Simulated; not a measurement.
The gradient vanishes at this geometry of [CH2Cl]−.

```xyz
4

C      0.1558     0.2700     0.4224
H      1.0701     0.1137    -0.2020
H     -0.4366     0.9836    -0.2022
Cl    -0.7894    -1.3675    -0.0182
```
Charge -1, spin multiplicity 1.

### Question
Is this stationary point a minimum or a saddle point for PBE/def2-TZVPD, restricted as run? Give the evidence from the Hessian.

### Answer
Minimum. Modes (cm⁻¹): 456, 1010, 1019, 1342, 2779, 2846.
